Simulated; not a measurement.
Values are calculated unless marked as measured or tabulated.
All-electron atom: Fr XXXVI in [Kr] 4d10 4f6 (the NIST ground configuration).

Code: a radial shooting solver on a logarithmic mesh with Libxc functionals. Model: Dirac Kohn-Sham, exchange-only PBE, spin-unpolarised, spherical densities, finite nucleus; open shells fill j = l - 1/2 first; Fermi nuclear charge, rms radius 5.6951 fm.

Energy parts (hartree):
part                   energy
total             -23655.0463
kinetic            28278.6186
electron-nucleus  -57893.7350
Hartree             6337.4252
exchange            -377.3552

Orbitals (lengths in bohr, moments of r in powers of bohr; r(90%) holds 90 % of the orbital's charge):
orbital  occ.  eigenvalue (hartree)  <1/r>  r(90%)
1s1/2       2             -3763.041  111.3  0.0273
2s1/2       2             -726.4728  27.82  0.0969
2p1/2       2             -701.4674  27.79  0.0843
2p3/2       4             -594.5389  21.37  0.0969
3s1/2       2             -214.3165  10.21   0.235
3p1/2       2             -202.9363  10.12   0.227
3p3/2       4             -178.4920  8.437   0.250
3d3/2       4             -160.0260  8.330   0.224
3d5/2       6             -154.9254  7.972   0.231
4s1/2       2             -83.91233  4.551   0.481
4p1/2       2             -78.84215  4.459   0.482
4p3/2       4             -71.95002  3.890   0.523
4d3/2       4             -63.77726  3.743   0.524
4d5/2       6             -62.41287  3.622   0.535
4f5/2       6             -52.08702  3.411   0.516
4f7/2       0             -51.70731  3.367   0.521
5s1/2       0             -43.57392  2.382   0.861
5p1/2       0             -41.30059  2.321   0.878
5p3/2       0             -38.80643  2.110   0.932

The highest occupied level is 4f5/2 at -1417.4 eV. Summed over all electrons, <r^2> = 3.944 bohr^2, which gives a Langevin (diamagnetic) susceptibility term of -3.12 x 10^-6 cm^3/mol.

Time and hardware: the run behind this took 0.13 s on one thread (processor not recorded).
